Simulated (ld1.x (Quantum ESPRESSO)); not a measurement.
**PBE ultrasoft dataset for polonium (Po), fully relativistic all-electron reference.**

ld1.x (Quantum ESPRESSO) 7.5 was run on this input:

```
&input
   title='Po', zed=84., rel=2, dft='PBE', iswitch=3,
   config='[Xe] 4f14 5d10 6s2 6p3', rel_dist='average',
   nld=3, rlderiv=2.75, eminld=-4.0, emaxld=5.0, deld=0.02
 /
 &inputp
   pseudotype=3, tm=.true., lloc=-2, rcloc=1.70,
   nlcc=.false.,
   which_augfun='PSQ', rmatch_augfun_nc=.true.,
   file_pseudopw='Po.UPF', file_wfcaegen='ae.wfc', file_wfcncgen='nc.wfc', file_beta='beta', file_chi='chi', file_wfcusgen='us.wfc'
 /
4
6S  1  0   2.00   0.00  1.60  2.05  0.0
6S  1  0   0.00  -1.05  1.60  2.05  0.0
6P  2  1   3.00   0.00  1.85  2.55  0.0
6P  2  1   0.00   0.70  1.85  2.55  0.0
 &test
   configts(1)='6s2 6p3'
 /
```

Command:

```bash
ld1.x < Po.in > Po.out
```

Output (shortened: banner, matrices, multipoles, cross overlaps and the repeated all-electron block are left out):

```
Program LD1 v.7.5
     --------------------------- All-electron run ----------------------------

     Po
     dirac relativistic calculation

     atomic number is 84.00
     dft =PBE   lsd =0 sic =0 latt =0  beta=0.20 tr2=1.0E-14
     Exchange-correlation= PBE
                           (   1   4   3   4   0   0   0)
     mesh =1283 r(mesh) =  98.90732 a.u. xmin = -7.00 dx = 0.01250
     1 Ry =  13.60569312 eV, c = 137.03599908

     n l j   nl                  e(Ry)          e(Ha)          e(eV)
     Spin orbit split results
     1 0 0.5 1S 1( 2.00)     -6844.4152     -3422.2076    -93123.0126
     2 0 0.5 2S 1( 2.00)     -1234.6196      -617.3098    -16797.8560
     2 1 0.5 2P 1( 2.00)     -1186.5534      -593.2767    -16143.8813
     2 1 1.5 2P 1( 4.00)     -1005.9643      -502.9822    -13686.8417
     3 0 0.5 3S 1( 2.00)      -300.0648      -150.0324     -4082.5900
     3 1 0.5 3P 1( 2.00)      -278.3706      -139.1853     -3787.4250
     3 1 1.5 3P 1( 4.00)      -237.7955      -118.8977     -3235.3721
     4 0 0.5 4S 1( 2.00)       -70.2596       -35.1298      -955.9302
     4 1 0.5 4P 1( 2.00)       -60.7907       -30.3953      -827.0990
     4 1 1.5 4P 1( 4.00)       -50.7247       -25.3624      -690.1449
     3 2 1.5 3D 1( 4.00)      -202.4657      -101.2329     -2754.6866
     3 2 2.5 3D 1( 6.00)      -193.9008       -96.9504     -2638.1554
     5 0 0.5 5S 1( 2.00)       -13.2169        -6.6085      -179.8255
     5 1 0.5 5P 1( 2.00)        -9.8872        -4.9436      -134.5228
     5 1 1.5 5P 1( 4.00)        -7.8929        -3.9465      -107.3890
     4 2 1.5 4D 1( 4.00)       -35.3805       -17.6903      -481.3764
     4 2 2.5 4D 1( 6.00)       -33.5030       -16.7515      -455.8309
     4 3 2.5 4F 1( 6.00)       -13.5490        -6.7745      -184.3433
     4 3 3.5 4F 1( 8.00)       -13.1097        -6.5548      -178.3662
     5 2 1.5 5D 1( 4.00)        -3.2089        -1.6045       -43.6597
     5 2 2.5 5D 1( 6.00)        -2.9555        -1.4777       -40.2112
     6 0 0.5 6S 1( 2.00)        -1.8285        -0.9142       -24.8779
     6 1 0.5 6P 1( 1.00)        -1.1041        -0.5521       -15.0223
     6 1 1.5 6P 1( 2.00)        -0.8977        -0.4488       -12.2133
     Averaged results
     1 0     1S 1( 2.00)     -6844.4152     -3422.2076    -93123.0126
     2 0     2S 1( 2.00)     -1234.6196      -617.3098    -16797.8560
     2 1     2P 1( 6.00)     -1066.1607      -533.0803    -14505.8549
     3 0     3S 1( 2.00)      -300.0648      -150.0324     -4082.5900
     3 1     3P 1( 6.00)      -251.3205      -125.6603     -3419.3897
     4 0     4S 1( 2.00)       -70.2596       -35.1298      -955.9302
     4 1     4P 1( 6.00)       -54.0800       -27.0400      -735.7963
     3 2     3D 1(10.00)      -197.3268       -98.6634     -2684.7679
     5 0     5S 1( 2.00)       -13.2169        -6.6085      -179.8255
     5 1     5P 1( 6.00)        -8.5577        -4.2789      -116.4336
     4 2     4D 1(10.00)       -34.2540       -17.1270      -466.0491
     4 3     4F 1(14.00)       -13.2980        -6.6490      -180.9278
     5 2     5D 1(10.00)        -3.0569        -1.5284       -41.5906
     6 0     6S 1( 2.00)        -1.8285        -0.9142       -24.8779
     6 1     6P 1( 3.00)        -0.9665        -0.4832       -13.1497

     final scf error:  4.4E-15 reached in  26 iterations

     Etot =  -44494.824445 Ry,  -22247.412223 Ha, -605382.926962 eV

     Ekin =   52301.362142 Ry,   26150.681071 Ha,  711596.283219 eV
     Encl = -112983.654584 Ry,  -56491.827292 Ha,-1537220.932180 eV
     Eh   =   17001.199104 Ry,    8500.599552 Ha,  231313.097731 eV
     Exc  =    -813.731107 Ry,    -406.865554 Ha,  -11071.375732 eV

     normalization and overlap integrals

     s(1S/1S) =  1.000000  <r> =   0.0155  <r2> =    0.0003  r(max) =   0.0095
     s(2S/2S) =  1.000000  <r> =   0.0646  <r2> =    0.0050  r(max) =   0.0554
     s(2P/2P) =  1.000000  <r> =   0.0529  <r2> =    0.0035  r(max) =   0.0410
     s(2P/2P) =  1.000000  <r> =   0.0621  <r2> =    0.0047  r(max) =   0.0483
     s(3S/3S) =  1.000000  <r> =   0.1681  <r2> =    0.0325  r(max) =   0.1563
     s(3P/3P) =  1.000000  <r> =   0.1587  <r2> =    0.0294  r(max) =   0.1450
     s(3P/3P) =  1.000000  <r> =   0.1754  <r2> =    0.0357  r(max) =   0.1603
     s(4S/4S) =  1.000000  <r> =   0.3698  <r2> =    0.1545  r(max) =   0.3479
     s(4P/4P) =  1.000000  <r> =   0.3704  <r2> =    0.1562  r(max) =   0.3479
     s(4P/4P) =  1.000000  <r> =   0.4052  <r2> =    0.1866  r(max) =   0.3797
     s(3D/3D) =  1.000000  <r> =   0.1521  <r2> =    0.0272  r(max) =   0.1248
     s(3D/3D) =  1.000000  <r> =   0.1571  <r2> =    0.0289  r(max) =   0.1296
     s(5S/5S) =  1.000000  <r> =   0.8100  <r2> =    0.7348  r(max) =   0.7552
     s(5P/5P) =  1.000000  <r> =   0.8595  <r2> =    0.8318  r(max) =   0.7840
     s(5P/5P) =  1.000000  <r> =   0.9469  <r2> =    1.0099  r(max) =   0.8665
     s(4D/4D) =  1.000000  <r> =   0.4079  <r2> =    0.1921  r(max) =   0.3703
     s(4D/4D) =  1.000000  <r> =   0.4189  <r2> =    0.2024  r(max) =   0.3797
     s(4F/4F) =  1.000000  <r> =   0.4261  <r2> =    0.2162  r(max) =   0.3309
     s(4F/4F) =  1.000000  <r> =   0.4321  <r2> =    0.2222  r(max) =   0.3351
     s(5D/5D) =  1.000000  <r> =   1.1509  <r2> =    1.5247  r(max) =   0.9818
     s(5D/5D) =  1.000000  <r> =   1.1903  <r2> =    1.6327  r(max) =   1.0067
     s(6S/6S) =  1.000000  <r> =   2.0185  <r2> =    4.5826  r(max) =   1.7890
     s(6P/6P) =  1.000000  <r> =   2.4093  <r2> =    6.5915  r(max) =   2.0528
     s(6P/6P) =  1.000000  <r> =   2.7183  <r2> =    8.3904  r(max) =   2.3261

     ------------------------ End of All-electron run ------------------------

     --------------------- Generating US pseudopotential ---------------------

      Generating local potential from pseudized AE potential:
      Matching radius rcloc =   1.7000
      Enforcing V''(0)=0 (lloc=-2)

      Local pseudo, rcloc= 1.681 Estimated cut-off energy=    11.43 Ry

     Fully relativistic calculation: |psi|^2

     Wfc 6S LC norm =  0.99986155 SC norm =  0.00013723 missing  0.00000122

     Wfc 6P LC norm =  0.99990549 SC norm =  0.00009407 missing  0.00000043

     Wfc 6P LC norm =  0.99992658 SC norm =  0.00006933 missing  0.00000409
      Wfc-us  6S rcutus= 2.053  Estimated cut-off energy=    11.26 Ry
      Wfc-us  6S rcutus= 2.053  Estimated cut-off energy=    12.73 Ry
      Wfc-us  6P rcutus= 2.571  Estimated cut-off energy=    11.94 Ry
      Wfc-us  6P rcutus= 2.571  Estimated cut-off energy=    11.62 Ry
      Wfc-us  6P rcutus= 2.571  Estimated cut-off energy=    19.13 Ry
      Wfc-us  6P rcutus= 2.571  Estimated cut-off energy=    16.03 Ry

     Q pseudized with Bessel functions
     Expected ecutrho=      78.2176 due to l1=  1   l2=  1

     ------------------- End of pseudopotential generation -------------------

     Computing logarithmic derivative in   2.75372
     Computing logarithmic derivative in   2.75372
     Computing the partial wave expansion
     R is outside the sphere for l=    0 j= 0.50
     R is outside the sphere for l=    0 j= 0.50
     R is outside the sphere for l=    1 j= 0.50
     R is outside the sphere for l=    1 j= 0.50
     R is outside the sphere for l=    1 j= 1.50
     R is outside the sphere for l=    1 j= 1.50

     ---------------------- Testing the pseudopotential ----------------------

     Po
     dirac relativistic calculation

     atomic number is 84.00   valence charge is  6.00
     dft =PBE   lsd =0 sic =0 latt =0  beta=0.20 tr2=1.0E-14
     mesh =1283 r(mesh) =  98.90732 xmin = -7.00 dx = 0.01250

     n l  j  nl             e AE (Ry)       e PS (Ry)    De AE-PS (Ry)
     1 0 0.5 6S   1( 2.00)       -1.82849       -1.82849        0.00000
     2 1 0.5 6P   1( 1.00)       -1.10412       -1.10412        0.00000
     2 1 1.5 6P   1( 2.00)       -0.89766       -0.89767        0.00000

     eps = 4.4E-15  iter =  4

     Etot =  -44494.824445 Ry,  -22247.412223 Ha, -605382.926962 eV
     Etotps =   -15.255657 Ry,      -7.627829 Ha,    -207.563793 eV

     Ekin =       4.831022 Ry,       2.415511 Ha,      65.729408 eV
     Encl =     -30.265282 Ry,     -15.132641 Ha,    -411.780138 eV
     Ehrt =       9.520944 Ry,       4.760472 Ha,     129.539037 eV
     Ecxc =      -2.853444 Ry,      -1.426722 Ha,     -38.823088 eV
     Epseu=       3.511103 Ry,       1.755551 Ha,      47.770988 eV

     ---------------------- End of pseudopotential test ----------------------
```

Note: ghost state, extra bound levels that the all-electron valence spectrum of the same l lacks: d at -12.9 eV. A true bound ghost makes a file unfit for plane-wave use.

Generation and configuration tests took about 3.6 s on one core of a shared server CPU.
